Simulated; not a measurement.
All-electron atom: Db+ in [Rn] 5f14 6d2 7s2 (the NIST ground configuration). All-electron calculation, Dirac Kohn-Sham, AM05, spin-unpolarised, spherical densities, point nucleus; open shells are shared between the two j in proportion to 2j + 1. Program: a radial shooting solver on a logarithmic mesh with Libxc functionals.

Normalised radial functions P(r) = r R(r) (large component), r in bohr:

r,6p1/2,7s1/2
0.0006515,0.0197,0.0310
0.0007645,0.0222,0.0338
0.00089,0.0248,0.0365
0.001044,0.0280,0.0396
0.001226,0.0317,0.0427
0.001427,0.0358,0.0456
0.001674,0.0407,0.0486
0.001949,0.0461,0.0513
0.002288,0.0526,0.0539
0.002663,0.0598,0.0558
0.003125,0.0686,0.0571
0.003667,0.0787,0.0575
0.004269,0.0897,0.0566
0.00501,0.1028,0.0542
0.005833,0.1168,0.0499
0.006845,0.1330,0.0432
0.008032,0.1505,0.0338
0.009351,0.1678,0.0223
0.01097,0.1858,0.0073
0.01277,0.2013,-0.0092
0.01499,0.2138,-0.0282
0.01759,0.2197,-0.0475
0.02048,0.2158,-0.0642
0.02403,0.1980,-0.0775
0.02798,0.1646,-0.0829
0.03283,0.1094,-0.0781
0.03822,0.0379,-0.0613
0.04486,-0.0535,-0.0303
0.05264,-0.1515,0.0117
0.06128,-0.2350,0.0556
0.07191,-0.2911,0.0954
0.08372,-0.2925,0.1149
0.09825,-0.2227,0.1046
0.1153,-0.0790,0.0578
0.1342,0.1027,-0.0133
0.1575,0.2900,-0.0947
0.1834,0.4004,-0.1485
0.2152,0.3841,-0.1502
0.2505,0.2210,-0.0876
0.294,-0.0688,0.0296
0.345,-0.3781,0.1520
0.4016,-0.5679,0.2174
0.4713,-0.5554,0.1896
0.5487,-0.3175,0.0691
0.6439,0.1023,-0.1115
0.7556,0.5592,-0.2717
0.8796,0.8989,-0.3400
1.032,1.0741,-0.2891
1.202,1.0569,-0.1319
1.41,0.8933,0.1046
1.655,0.6577,0.3526
1.927,0.4345,0.5453
2.261,0.2461,0.6654
2.632,0.1254,0.6882
3.089,0.0528,0.6247
3.596,0.0196,0.5062
4.22,0.0056,0.3577
4.952,0.0013,0.2209
5.765,0.0002,0.1220
6.765,0.0000,0.0557
7.875,0.0000,0.0223
9.242,0.0000,0.0069

6p1/2: eigenvalue -63.668 eV, 4 radial nodes at r = 0.0410, 0.123, 0.284, 0.621 bohr, <r> = 1.22 bohr, 90 % of the charge inside 1.75 bohr. 7s1/2: eigenvalue -13.406 eV, 6 radial nodes at r = 0.0118, 0.0505, 0.131, 0.283, 0.585, 1.32 bohr, <r> = 2.89 bohr, 90 % of the charge inside 4.17 bohr.

Run time: the calculation behind this took 0.29 s of wall time on one thread (processor not recorded).
